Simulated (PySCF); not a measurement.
Isomers of C5H5F6P, mass 210.003 u with the commonest isotopes. Theory: PBE0/pcSseg-1 in PySCF (dipole) on a GFN2-xTB geometry, gas phase. One conformer each, none proved a minimum here; rigid rotors.

Question: Order these by radius of gyration √(Σ m r²/M), largest first.
A. `[CH2:1]=[C:2]([CH3:3])[P:4]([C:5]([F:6])([F:7])[F:8])[C:9]([F:10])([F:11])[F:12]` with C1–C2–P4–C5 34°
B. `[CH3:1]/[C:2](=[P:3]\[CH2:4][C:5]([F:6])([F:7])[F:8])[C:9]([F:10])([F:11])[F:12]` with C2–P3–C4–C5 -174°
C. `[F:1][C:2]([F:3])([F:4])[P:5]([CH:6]1[CH2:7][CH2:8]1)[C:9]([F:10])([F:11])[F:12]` with C2–P5–C6–C7 164°
D. `[CH2:1]=[CH:2][P:3]([CH2:4][C:5]([F:6])([F:7])[F:8])[C:9]([F:10])([F:11])[F:12]` with C1–C2–P3–C4 -133°, C2–P3–C4–C5 79°
E. `[F:1][C:2]([F:3])([F:4])[CH:5]1[CH2:6][P:7]([C:8]([F:9])([F:10])[F:11])[CH2:12]1` with C2–C5–C6–P7 -96°, C5–C6–P7–C8 -111°, C6–P7–C12–C5 15°, C2–C5–C12–P7 96°

Answer: B (2.793 Å), E (2.537 Å), D (2.443 Å), C (2.221 Å), A (2.169 Å).

Question: Order these by rotational constant A, smallest first.
A. `[F:1][C:2]([F:3])([F:4])[P:5]([CH:6]1[CH2:7][CH2:8]1)[C:9]([F:10])([F:11])[F:12]` with C2–P5–C6–C7 164°
B. `[CH2:1]=[C:2]([CH3:3])[P:4]([C:5]([F:6])([F:7])[F:8])[C:9]([F:10])([F:11])[F:12]` with C1–C2–P4–C5 34°
C. `[CH2:1]=[CH:2][P:3]([CH2:4][C:5]([F:6])([F:7])[F:8])[C:9]([F:10])([F:11])[F:12]` with C1–C2–P3–C4 -133°, C2–P3–C4–C5 79°
D. `[CH3:1]/[C:2](=[P:3]\[CH2:4][C:5]([F:6])([F:7])[F:8])[C:9]([F:10])([F:11])[F:12]` with C2–P3–C4–C5 -174°
E. `[F:1][C:2]([F:3])([F:4])[CH:5]1[CH2:6][P:7]([C:8]([F:9])([F:10])[F:11])[CH2:12]1` with C2–C5–C6–P7 -96°, C5–C6–P7–C8 -111°, C6–P7–C12–C5 15°, C2–C5–C12–P7 96°

Answer: A (889.1 MHz), B (1026 MHz), C (1257 MHz), D (1948 MHz), E (2048 MHz).

Question: Order these by dipole moment, largest first.
A. `[CH2:1]=[CH:2][P:3]([CH2:4][C:5]([F:6])([F:7])[F:8])[C:9]([F:10])([F:11])[F:12]` with C1–C2–P3–C4 -133°, C2–P3–C4–C5 79°
B. `[F:1][C:2]([F:3])([F:4])[CH:5]1[CH2:6][P:7]([C:8]([F:9])([F:10])[F:11])[CH2:12]1` with C2–C5–C6–P7 -96°, C5–C6–P7–C8 -111°, C6–P7–C12–C5 15°, C2–C5–C12–P7 96°
C. `[CH3:1]/[C:2](=[P:3]\[CH2:4][C:5]([F:6])([F:7])[F:8])[C:9]([F:10])([F:11])[F:12]` with C2–P3–C4–C5 -174°
D. `[CH2:1]=[C:2]([CH3:3])[P:4]([C:5]([F:6])([F:7])[F:8])[C:9]([F:10])([F:11])[F:12]` with C1–C2–P4–C5 34°
E. `[F:1][C:2]([F:3])([F:4])[P:5]([CH:6]1[CH2:7][CH2:8]1)[C:9]([F:10])([F:11])[F:12]` with C2–P5–C6–C7 164°

Answer: C (3.26 D), E (2.96 D), D (2.68 D), B (1.53 D), A (1.30 D).

```tsv
SMILES	point group	Ia (u·Å²)	Ib (u·Å²)	Ic (u·Å²)	κ	μa (D)	μb (D)	μc (D)
FC(F)(F)C1CP(C(F)(F)F)C1	Cs	246.74	1218.31	1237.52	-0.99	0.35	0.01	1.48
C=CP(CC(F)(F)F)C(F)(F)F	C1	402.18	958.64	1146.00	-0.79	0.09	1.03	0.79
C/C(=P\CC(F)(F)F)C(F)(F)F	C1	259.42	1470.08	1547.34	-0.98	0.14	3.25	0.18
FC(F)(F)P(C1CC1)C(F)(F)F	–	568.44	574.30	929.91	0.95	1.21	2.70	0.02
C=C(C)P(C(F)(F)F)C(F)(F)F	C1	492.47	604.48	878.49	0.16	0.72	2.57	0.28
```

Run times: 5 timed runs behind this (PBE0/pcSseg-1 NMR shielding; inputs of 17 atoms) took 41 s to 2.8 min of wall time each (median 47 s), on one thread of Arm Neoverse V1 or Arm Neoverse V2 (where recorded). Some hosts were shared with other jobs, which can slow a run.
